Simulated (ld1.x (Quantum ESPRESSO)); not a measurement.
holmium (Ho) PAW: all-electron and pseudo phase curves

```
Element                 : Ho (Z = 67)
Generator               : ld1.x (Quantum ESPRESSO) 7.5
Type                    : PAW
Functional              : PBE
Relativity              : scalar-relativistic
Frozen core             : [Kr] 4d10
Valence charge          : 21
Reference configuration : 4f11 5s2 5p6 5d0 6s2 6p0
Partial waves           : 5s (bound): rcut 1.65, rcutus 2.06 bohr; 6s (bound): rcut 1.65, rcutus 2.06 bohr; 5p (bound): rcut 2.30, rcutus 2.90 bohr; 6p (bound, empty): rcut 2.30, rcutus 2.90 bohr; 5d (bound, empty): rcut 3.55, rcutus 3.75 bohr; 5d channel at 2.45 Ry: rcut 3.55, rcutus 3.75 bohr; 4f (bound): rcut 0.80, rcutus 0.90 bohr; 4f channel at 0.75 Ry: rcut 0.80, rcutus 0.90 bohr
Local potential         : all-electron potential smoothed inside 3.50 bohr (lloc = -1)
Core correction         : Bessel-smoothed model core inside 0.55 bohr
Augmentation charge     : PSQ, inside the norm-conserving radii
```

The phase is arctan(r·u′/u) with u = r·R(r), unwrapped; energies in Ry, scanned from -6 to 5 Ry. A pole is an energy at which the radial function vanishes at the test radius. The pseudo phase is shifted by a multiple of π to meet the all-electron one at the reference energy, and phase errors are pseudo minus all-electron; the curves can meet again beyond the range given. Levels narrower than the energy grid can be missing from the lists of poles.

| channel | radius (bohr) | reference energy (Ry) | poles, all-electron | poles, pseudo | unbroken range about the reference energy with phases within 0.05 rad | phase error 1 Ry above the reference energy (rad) |
| --- | --- | --- | --- | --- | --- | --- |
| s | 4.06 | -0.28 | 0.41, 3.94 | 0.41, 3.96 | below 1.8 | +0.001 |
| p | 4.06 | -0.08 | -1.89, 1.13, 4.91 | -1.89, 1.13, 4.74 | below 2.5 | -0.001 |
| d | 4.06 | -0.08 | 0.17, 2.55 | 0.17, 2.55 | below 0.8 | -0.088 |
| f | 4.06 | -0.23 | 1.87, 4.79 | 1.89 | below 2.7 | -0.000 |

Phases in the d channel:

| E (Ry) | all-electron | pseudo |
| --- | --- | --- |
| -6.00 | 1.470 | 1.470 |
| -5.74 | 1.468 | 1.468 |
| -5.48 | 1.465 | 1.466 |
| -5.22 | 1.462 | 1.463 |
| -4.96 | 1.460 | 1.460 |
| -4.70 | 1.457 | 1.457 |
| -4.44 | 1.453 | 1.454 |
| -4.18 | 1.450 | 1.450 |
| -3.92 | 1.446 | 1.446 |
| -3.66 | 1.441 | 1.442 |
| -3.40 | 1.436 | 1.437 |
| -3.14 | 1.431 | 1.431 |
| -2.88 | 1.424 | 1.425 |
| -2.62 | 1.417 | 1.417 |
| -2.36 | 1.409 | 1.409 |
| -2.10 | 1.398 | 1.399 |
| -1.84 | 1.386 | 1.386 |
| -1.58 | 1.371 | 1.371 |
| -1.32 | 1.350 | 1.350 |
| -1.06 | 1.322 | 1.322 |
| -0.80 | 1.277 | 1.277 |
| -0.54 | 1.191 | 1.190 |
| -0.28 | 0.904 | 0.901 |
| -0.02 | -1.108 | -1.109 |
| 0.24 | -1.636 | -1.641 |
| 0.50 | -1.808 | -1.821 |
| 0.76 | -2.017 | -2.054 |
| 1.02 | -2.599 | -2.747 |
| 1.28 | -3.900 | -3.995 |
| 1.54 | -4.380 | -4.401 |
| 1.80 | -4.541 | -4.547 |
| 2.06 | -4.623 | -4.625 |
| 2.32 | -4.676 | -4.676 |
| 2.58 | -4.716 | -4.717 |
| 2.84 | -4.752 | -4.754 |
| 3.10 | -4.789 | -4.795 |
| 3.36 | -4.832 | -4.849 |
| 3.62 | -4.891 | -4.943 |
| 3.88 | -4.995 | -5.194 |
| 4.14 | -5.261 | -6.519 |
| 4.40 | -6.367 | -7.467 |
| 4.66 | -7.362 | -7.655 |
| 4.92 | -7.600 | -7.730 |

Cost: the run behind this took 1.7 s of wall time on one thread (processor not recorded).
